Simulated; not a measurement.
Reactions of `C#CC=C[SiH3]`.

Gas-phase electronic energies from the program, PBE0-D4/def2-TZVP geometries. CBS: MP2 limit from def2 TZ/QZ plus the TZ coupled-cluster correction, frozen cores. This one scheme is used for every species, atoms too. Double bonds are as drawn, so ΔE can hold a change between cis and trans. DFT in def2-TZVPP. Open shells (•) are unrestricted, without spin–orbit coupling. Spin–orbit coupling would lower the free atoms: a little for C, Si. Elements past krypton have def2 core potentials. Bonds to Br, Ge, I, Sn are less sure, by a few kJ/mol each and by 10 to 20 or more in all where they break to atoms, as the def2 sets lack core-valence functions. Scalar relativity is left out up to krypton. One conformer a species, not always the lowest.

```tsv
reaction	CCSD(T)/CBS(def2) (kcal/mol)
`C#C/C=C\[SiH3]` + `N=C(N)O` → `N/C(O)=N\[SiH3]` + `C#CC=C`	-15.9
`C#C/C=C\[SiH3]` + `S[CH2][GeH3]` → `[SiH3]S[CH2][GeH3]` + `C#CC=C`	?
`C#C/C=C\[SiH3]` + `[OH][SnH3]` → `[SiH3][O][SnH3]` + `C#CC=C`	-25.7
`C#C/C=C\[SiH3]` + HI → `[SiH3]/C=C/I` + acetylene	6.6
`C#C/C=C\[SiH3]` + `CB(C)C` → `CB(C)C[SiH3]` + `C#CC=C`	-3.6
`C#C/C=C\[SiH3]` + HBr → `[SiH3]/C=C/Br` + acetylene	9.1
`C#C/C=C\[SiH3]` → `C=C1C=C[SiH2]1`	-18.1
`C#C/C=C\[SiH3]` → `C#CC=C` + `[SiH2]`	?
`C#C/C=C\[SiH3]` → 4 C• + 6 H• + Si•	?
`C#C/C=C\[SiH3]` + `CCCF` → `FCC[SiH3]` + `C#C/C=C/C`	-0.7
```

(1) Fill in the missing values. (Best estimate.)

Largest T1 diagnostic: 0.014, for `[SiH2]`.

## Answers

(1) The program gave: `C#C/C=C\[SiH3]` + `S[CH2][GeH3]` → `[SiH3]S[CH2][GeH3]` + `C#CC=C`: -13.8 kcal/mol; `C#C/C=C\[SiH3]` → `C#CC=C` + `[SiH2]`: +56.0 kcal/mol; `C#C/C=C\[SiH3]` → 4 C• + 6 H• + Si•: +1061.1 kcal/mol.

Wall times of runs on species here (2 to 16 atoms): PBE0-D4/def2-TZVPP single point (20 runs), 0.25 to 4.4 s each; PBE0-D4/def2-TZVP relaxation (20 runs), 1.3 s to 2.2 min each; CCSD(T)/def2-TZVPP single point (20 runs), 0.35 s to 19 min each; PBE0-D4/def2-TZVP vibrational analysis (15 runs), 0.9 s to 4.9 min each. They ran on 2 to 4 threads of various AMD EPYC, Arm Neoverse and Intel Xeon processors (where recorded). Some hosts were shared with other jobs. The program was a development build.
